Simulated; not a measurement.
Values are calculated unless marked as measured or tabulated.
Cf XLIX, 50 electrons, occupied as [Kr] 4d10 4f4. Code: a radial shooting solver on a logarithmic mesh with Libxc functionals. Model: scalar-relativistic Kohn-Sham, LDA (Slater exchange, VWN5 correlation), spin-polarised, spherical densities, finite nucleus; open shells are filled with parallel spins first (spin-orbit coupling, left out, can overturn this in heavy ions); Fermi nuclear charge, rms radius 5.84 fm (estimated from 0.836 A^(1/3) + 0.57 fm).

Normalised radial functions P(r) = r R(r), r in bohr:

| r | 4s down | 4d up |
|---|---|---|
| 0.001905 | 0.5284 | 0.0005 |
| 0.002731 | 0.6061 | 0.0013 |
| 0.003914 | 0.6542 | 0.0032 |
| 0.00561 | 0.6364 | 0.0082 |
| 0.008042 | 0.5034 | 0.0205 |
| 0.01153 | 0.2076 | 0.0501 |
| 0.01652 | -0.2529 | 0.1180 |
| 0.02349 | -0.7439 | 0.2570 |
| 0.03367 | -0.9753 | 0.5191 |
| 0.04826 | -0.5290 | 0.9104 |
| 0.06917 | 0.5976 | 1.2772 |
| 0.09915 | 1.4025 | 1.1887 |
| 0.1421 | 0.5014 | 0.1856 |
| 0.2037 | -1.5637 | -1.3811 |
| 0.2896 | -2.2372 | -2.0960 |
| 0.4151 | -1.1108 | -1.3469 |
| 0.595 | -0.1919 | -0.3546 |
| 0.8529 | -0.0085 | -0.0289 |

4s down: eigenvalue -3736.4 eV, 3 radial nodes at r = 0.0137, 0.0580, 0.156 bohr, <r> = 0.277 bohr, 90 % of the charge inside 0.393 bohr. 4d up: eigenvalue -2869.1 eV, 1 radial node at r = 0.149 bohr, <r> = 0.297 bohr, 90 % of the charge inside 0.434 bohr.

Cost: the calculation behind this needed 0.21 s (wall time) on one thread (processor not recorded).
